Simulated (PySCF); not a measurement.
Screening by computed properties: pick the candidate that meets the target.

All species are isolated and taken at one optimised geometry (atoms past krypton carry core potentials, spin–orbit coupling is left out); the electronic structure was computed with PySCF and density fitting.

The conformers computed, where there is a choice (atom-mapped SMILES and torsion angles):
- `[O:1]=[CH:2][O:3][c:4]1[cH:5][cH:6][c:7]([B:8]([F:9])[F:10])[s:11]1`: O1–C2–O3–C4 0°, C2–O3–C4–C5 -178°, C6–C7–B8–F9 -178°

The conformers of `c1ccc(C2CCCCC2)cc1` aren't listed.

(1) Wanted: HOMO–LUMO gap below 8 eV (CAM-B3LYP/def2-SVPD) and static isotropic polarisability below 130 au (CAM-B3LYP/def2-SVPD), at PBE0-D3(BJ)/def2-SVP geometries. Which candidate meets both?
A. `CC[Si](CC)(CC)N=C=O`
B. `C1=CC=C(C2CCCCC2)C=C1`
C. `O=COC1=CC=C(B(F)F)S1`
D. `[H][Ge]([H])([CH]=C)[CH]=C`

(2) Wanted: lowest singlet excitation above 7 eV (TDDFT CAM-B3LYP/def2-SVPD) and HOMO energy below -8.8 eV (CAM-B3LYP/def2-SVPD), at PBE0-D3(BJ)/def2-SVP geometries. Which candidate meets both?
A. `O=COc1ccc(B(F)F)s1`
B. `CC[Si](CC)(CC)N=C=O`
C. `N#[C][Ru]([C]#N)(<-[C-]#[O+])(<-[C-]#[O+])(<-[C-]#[O+])<-[C-]#[O+]`
D. `C1=CC=C(C2CCCCC2)C=C1`
E. `[H][Ge]([H])([CH]=C)[CH]=C`

Answers

(1) C. Computed values:
| species | HOMO–LUMO gap | static isotropic polarisability |
| --- | --- | --- |
| O=COC1=CC=C(B(F)F)S1 | 7.66 eV | 96.7 au |
| C1=CC=C(C2CCCCC2)C=C1 | 9.01 eV | 135.8 au |
| [H][Ge]([H])([CH]=C)[CH]=C | 9.66 eV | 81.6 au |
| CC[Si](CC)(CC)N=C=O | 10.18 eV | 118.0 au |

(2) B. Computed values:
| species | lowest singlet excitation | HOMO energy |
| --- | --- | --- |
| O=COc1ccc(B(F)F)s1 | 4.90 eV | -8.45 eV |
| N#[C][Ru]([C]#N)(<-[C-]#[O+])(<-[C-]#[O+])(<-[C-]#[O+])<-[C-]#[O+] | 5.02 eV | -9.96 eV |
| C1=CC=C(C2CCCCC2)C=C1 | 5.41 eV | -8.12 eV |
| [H][Ge]([H])([CH]=C)[CH]=C | 6.44 eV | -9.07 eV |
| CC[Si](CC)(CC)N=C=O | 7.36 eV | -9.21 eV |

Time and hardware: 5 timed runs behind this (TDDFT CAM-B3LYP/def2-SVPD; inputs of 13 to 28 atoms) took 36 s to 9.7 min of wall time each (median 2.5 min), on 1 to 2 threads of various Arm Neoverse and Intel Xeon processors. The hosts were shared with other jobs.
